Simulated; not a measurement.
Basis-set extrapolation for C2H5BClF, SMILES `CB(Cl)CF` (PBE0-D4/def2-TZVP geometry, frozen core). Multiplicity 1, RHF reference.

```json
{"": "HF", "def2-TZVPP": "-662.413242", "def2-QZVPP": "-662.434847"}
{"": "MP2 correlation", "def2-TZVPP": "-0.879823", "def2-QZVPP": "-0.952196"}
{"": "CCSD(T) correlation", "def2-TZVPP": "-0.960668", "def2-QZVPP": "not run"}
```

Energies in hartree. Use E(X) = E(∞) + A·exp(−7.88·√X) for Hartree–Fock and E(X) = E(∞) + B·X^(−2.97) for correlation, with X = 3 and 4, and add CCSD(T) minus MP2 of the smaller set to the MP2 limit.

What is the CCSD(T) energy at the basis-set limit?

HF limit: -662.434847 + (-0.021605) × 0.13774 = -662.43782. MP2 limit: -0.952196 + (-0.072373) × 0.74074 = -1.00581. Higher-order term: -0.960668 − (-0.879823) = -0.08084. Total: -663.52447 hartree, 395.3 kJ/mol below CCSD(T)/def2-TZVPP.

Wall times of runs on this molecule (10 atoms): PBE0-D4/def2-TZVPP single point, 2.1 s; PBE0-D4/def2-TZVP vibrational analysis, 1.8 min. They ran on 4 threads of Intel Xeon Platinum 8488C. The hosts were shared, and the program was a development build.
